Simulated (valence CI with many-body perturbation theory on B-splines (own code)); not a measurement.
# Fm⁸⁶⁺: key properties

Method: relativistic CI+MBPT: four valence electrons over a frozen Dirac-Fock core [Ne], a basis of 11 s, 11 p, 10 d, 8 f, 5 g, 2 h functions for each j, with the one-electron correlation potential Σ1 (screened to all orders), the two-electron term Σ2, the three-electron term Σ3, Breit, model QED; selected single and double excitations, second order for the rest, scaled by the run's own slope (own B-spline code, finite nucleus).

No measured spectrum was set against this ion. As an estimate, large intervals hold to a few tenths of a per cent, small ones and those within an open d or f shell to about a per cent. Among the levels kept, up to 610 cm⁻¹ of a level comes from second order outside the variational space, and about a tenth of that is noise between levels of different J, which matters for small intervals.

Levels are named by their leading jj configuration (3d3/2^4 stands for four electrons in 3d with j = 3/2), which in mixed levels can hold well under half, so a name can repeat and another be missing.

Rates and lifetimes use the calculated energies. Strong lines usually hold to 10 to 20 %, long lifetimes can be off by a factor of two.

**Question.** What is the ground level?

**Answer.** (3s^2 3p1/2^2) J=0, composition 67 % 3s2 3p2 3P + 33 % 3s2 3p2 1S.

**Question.** What is the ionisation energy?

**Answer.** 14186 eV; NIST lists 14180 ± 240 eV (theoretical).

**Question.** Name the longest-lived excited levels whose lifetime is computed, and their main decay.

**Answer.** (3s^2 3p1/2 3p3/2) J=2 at 1603.9 eV lives 580 ps, mostly by E2 to (3s^2 3p1/2^2) J=0.

**Question.** Where does the other parity begin?

**Answer.** At (3s 3p1/2^2 3p3/2) J=2, 1875.2 eV.

**Question.** How well does LS coupling describe the low levels?

**Answer.** Among the lowest 20 levels the leading LS term, summed over configurations, holds 58 % on average. For single configurations the figures are 54 % in LS and 91 % in jj coupling. Terms mix most in the J = 2 level at 2575.6 eV, where the leading one holds 26 %.

Run time: the run behind this took 1.8 min on one thread of Arm Neoverse V2. The host was shared with other jobs.
